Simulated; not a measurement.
Sg3+, 103 electrons, occupied as [Rn] 5f14 6d3. Method: Dirac Kohn-Sham, LDA (Slater exchange, Perdew-Wang correlation), spin-unpolarised, spherical densities, point nucleus; open shells fill j = l - 1/2 first; computed with a radial shooting solver on a logarithmic mesh with Libxc functionals.

Unscreened Slater integrals over Kohn-Sham orbitals (eV). Large and small components are both included. Empty in this configuration: 6d5/2.

\begin{tabular}{lr}
integral & value \\ \hline
F0(6d3/2,6d3/2) & 12.723 \\
F2(6d3/2,6d3/2) & 6.8212 \\
F0(6d3/2,5f7/2) & 15.760 \\
F2(6d3/2,5f7/2) & 4.9220 \\
G3(6d3/2,5f7/2) & 1.7989 \\
G5(6d3/2,5f7/2) & 1.3962 \\
F0(6d3/2,5f5/2) & 15.815 \\
F2(6d3/2,5f5/2) & 4.7981 \\
G1(6d3/2,5f5/2) & 2.0231 \\
G3(6d3/2,5f5/2) & 1.6732 \\
F0(6d3/2,6p3/2) & 14.370 \\
F2(6d3/2,6p3/2) & 7.2688 \\
G1(6d3/2,6p3/2) & 8.6225 \\
G3(6d3/2,6p3/2) & 5.3926 \\
F0(6d3/2,6d5/2) & 12.380 \\
F2(6d3/2,6d5/2) & 6.6262 \\
G2(6d3/2,6d5/2) & 6.6016 \\
G4(6d3/2,6d5/2) & 4.4203 \\
F0(5f7/2,5f7/2) & 28.162 \\
F2(5f7/2,5f7/2) & 14.143 \\
F4(5f7/2,5f7/2) & 9.3266 \\
F6(5f7/2,5f7/2) & 6.8879 \\
F0(5f7/2,5f5/2) & 28.539 \\
F2(5f7/2,5f5/2) & 14.332 \\
F4(5f7/2,5f5/2) & 9.4553 \\
G2(5f7/2,5f5/2) & 14.298 \\
G4(5f7/2,5f5/2) & 9.4369 \\
G6(5f7/2,5f5/2) & 6.9722 \\
F0(5f7/2,6p3/2) & 20.066 \\
F2(5f7/2,6p3/2) & 8.0773 \\
G2(5f7/2,6p3/2) & 4.2599 \\
G4(5f7/2,6p3/2) & 3.2961 \\
F0(5f7/2,6d5/2) & 15.033 \\
F2(5f7/2,6d5/2) & 4.4298 \\
F4(5f7/2,6d5/2) & 2.2116 \\
G1(5f7/2,6d5/2) & 1.8045 \\
G3(5f7/2,6d5/2) & 1.5057 \\
G5(5f7/2,6d5/2) & 1.1792 \\
F0(5f5/2,5f5/2) & 28.932 \\
F2(5f5/2,5f5/2) & 14.543 \\
F4(5f5/2,5f5/2) & 9.6026 \\
F0(5f5/2,6p3/2) & 20.182 \\
F2(5f5/2,6p3/2) & 7.9499 \\
G2(5f5/2,6p3/2) & 4.0002 \\
G4(5f5/2,6p3/2) & 3.1264 \\
F0(5f5/2,6d5/2) & 15.080 \\
F2(5f5/2,6d5/2) & 4.3122 \\
F4(5f5/2,6d5/2) & 2.1203 \\
G1(5f5/2,6d5/2) & 1.6370 \\
G3(5f5/2,6d5/2) & 1.3969 \\
G5(5f5/2,6d5/2) & 1.1021 \\
F0(6p3/2,6p3/2) & 17.127 \\
F2(6p3/2,6p3/2) & 9.3873 \\
F0(6p3/2,6d5/2) & 13.842 \\
F2(6p3/2,6d5/2) & 6.7986 \\
G1(6p3/2,6d5/2) & 7.7106 \\
G3(6p3/2,6d5/2) & 4.8352 \\
F0(6d5/2,6d5/2) & 12.069 \\
F2(6d5/2,6d5/2) & 6.4829 \\
F4(6d5/2,6d5/2) & 4.3394 \\
\end{tabular}

The run behind this took 0.31 s of wall time on one thread (processor not recorded).
